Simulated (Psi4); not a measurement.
C₃H₈N (SMILES [CH2-]N(C)C), charge -1, singlet, at a GFN2-xTB geometry (a gas-phase anion, which may not be bound at this level).

The Psi4 input:
```
memory 2 GB

molecule mol {
-1 1
N     0.001546    0.029851    0.378522
C    -0.002249    1.469584   -0.201896
C     1.174442   -0.652834   -0.084420
C    -1.173850   -0.655085   -0.074649
H     0.883755    1.937223    0.347793
H    -0.884542    1.935528    0.355151
H     1.246424   -0.719139   -1.194192
H     1.205142   -1.682705    0.312765
H     2.059148   -0.119681    0.269251
H    -1.254938   -0.721537   -1.183784
H    -2.056603   -0.123626    0.286377
H    -1.199269   -1.685009    0.322770
}

set {
  basis 6-311++g**
  reference rhf
  freeze_core true
}

energy('mp2')
print_variables()
```

Task: What is the computed nuclear repulsion energy (MP2/6-311++G** in Psi4 1.11)?

Result: 129.1683 Eh

Task: Estimate the MP2 correlation energy that MP2/6-311++G** returns for this input.

Result: -0.6708 Eh

Task: Give the number of basis functions at the level MP2/6-311++G**.

Result: 144

A gas-phase anion may not be bound at this level; its values then depend on the basis.
